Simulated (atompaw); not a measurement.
**PBE PAW (atompaw) dataset for tungsten (W), scalar-relativistic all-electron reference.**

Input for atompaw 4.2.0.5:

```
W 74
GGA-PBE scalarrelativistic loggrid 2001 logderivrange -5 5 251
6 6 5 4 0 0
6 0 0.5
6 1 0
5 2 4
0 0 0
c
c
c
c
c
v
c
c
c
c
v
c
c
v
v
3
3.00 2.95 2.60 1.75
y
0.05
n
y
0.2
n
y
-0.55
n
y
0.95
n
custom rrkj gramschmidtortho gaussian
4 0 troulliermartins
2.75
3.00
3.00
3.00
2.15
2.15
1.15
1.15
PWSCFOUT
UPFDX 0.0125d0 UPFXMIN -7.d0 UPFZMESH 74.d0
END
```

Command:

```bash
atompaw < W.input > W.log
```

The program printed (summary file):

```
Completed calculations for W (AE)

 Exchange-correlation type: GGA, Perdew-Burke-Ernzerhof

 Radial integration grid is logarithmic
 r0 =   9.2376146E-05 h =   6.8358348E-03   n =      2001 rmax =   8.0000000E+01

 Scalar relativistic calculation

 AEatom converged in  39 iterations
   nz     =  74.00
   delta  =       1.455980083396E-14

 All Electron Orbital energies:
  n  l      occupancy      energy
  1  0      2.0000000E+00 -5.1088964E+03
  2  0      2.0000000E+00 -8.8248189E+02
  3  0      2.0000000E+00 -2.0390174E+02
  4  0      2.0000000E+00 -4.2745649E+01
  5  0      2.0000000E+00 -6.6687019E+00
  6  0      5.0000000E-01 -1.1510675E+00
  2  1      6.0000000E+00 -7.7179444E+02
  3  1      6.0000000E+00 -1.7112881E+02
  4  1      6.0000000E+00 -3.1997641E+01
  5  1      6.0000000E+00 -4.0341328E+00
  6  1      0.0000000E+00 -7.2227476E-01
  3  2      1.0000000E+01 -1.3346163E+02
  4  2      1.0000000E+01 -1.8381312E+01
  5  2      4.0000000E+00 -1.1541080E+00
  4  3      1.4000000E+01 -3.2973429E+00

 Total energy
   Total                    :   -32283.86359542568971

 ---
 Completed calculations for W (SC)

 Exchange-correlation type: GGA, Perdew-Burke-Ernzerhof

 Radial integration grid is logarithmic
 r0 =   9.2376146E-05 h =   6.8358348E-03   n =      2001 rmax =   8.0000000E+01

 Scalar relativistic calculation

 SCatom converged in   4 iterations
   nz     =  74.00
   delta  =       8.200306182543E-16

 Valence Electron Orbital energies:
  n  l      occupancy      energy
   6  0      5.0000000E-01 -1.1510675E+00
   6  1      0.0000000E+00 -7.2227476E-01
   5  2      4.0000000E+00 -1.1541080E+00
   4  3      1.4000000E+01 -3.2973429E+00

 Total energy
   Total                    :   -32283.86359545618689
   Valence                  :     -998.27107394089455

 PAW parameters:
       lmax =            3
         rc =    3.0065594024247702
        irc =         1521
   rc_shape =    2.9657331701052003
    rc_vloc =    2.6044957748055020
    rc_core =    1.7519744698074742
   Vloc: Norm-conserving Troullier-Martins with l= 4;e=   0.0000E+00
   Projector type: RRKJ pseudization + Gram-Schmidt ortho.
   Gaussian compensation charge shape with gausstol =   1.0000E-04

 Number of basis functions     8
 No.   n  nodes  l      Energy         Cp coeff         Occ
  1    6    5    0   -0.1151068E+01  0.1000000E+01  0.5000000E+00
  2  999    6    0    0.5000000E-01  0.9510643E-02  0.0000000E+00
  3    6    4    1   -0.7222748E+00  0.1000000E+01  0.0000000E+00
  4  999    5    1    0.2000000E+00  0.1850635E-01  0.0000000E+00
  5    5    2    2   -0.1154108E+01  0.1000000E+01  0.4000000E+01
  6  999    3    2   -0.5500000E+00 -0.9543651E-02  0.0000000E+00
  7    4    0    3   -0.3297343E+01  0.1000000E+01  0.1400000E+02
  8  999    1    3    0.9500000E+00  0.4975973E+00  0.0000000E+00

 Eigenvalues of overlap operator (in the basis of projectors):
    1        7.41008759E-04
    2        2.13776992E-01
    3        2.37610460E-01
    4        2.69605071E-01
    5        4.02305111E+00
    6        4.05819774E+00
    7        4.28202833E+00
    8        5.54008991E+03

 Orbital leakage outside PAW augmentation regions
   orb  is_core?  %out_of_sphere
   1 0    T           0.00
   2 0    T           0.00
   3 0    T           0.00
   4 0    T           0.00
   5 0    T           0.02
   6 0    F          40.24
   2 1    T           0.00
   3 1    T           0.00
   4 1    T           0.00
   5 1    T           0.21
   6 1    F          69.49
   3 2    T           0.00
   4 2    T           0.00
   5 2    F           9.96
   4 3    F           0.01

 Summary of PAW energies
   Total valence energy     :   -998.26792658691204
   Smooth energy            :     96.06361073080629
   One center               :  -1094.33153731771836
   Smooth kinetic           :    108.97927323244251
   Vloc energy              :     -3.20607132061746
   Smooth exch-corr         :    -19.23907546935149
   One-center xc            :   -625.55767081623844
```

Note: ghost state, extra bound levels that the all-electron valence spectrum of the same l lacks: s at -421.4 eV. A true bound ghost makes a file unfit for plane-wave use.

The run took about 19 s on one core of a shared server CPU.
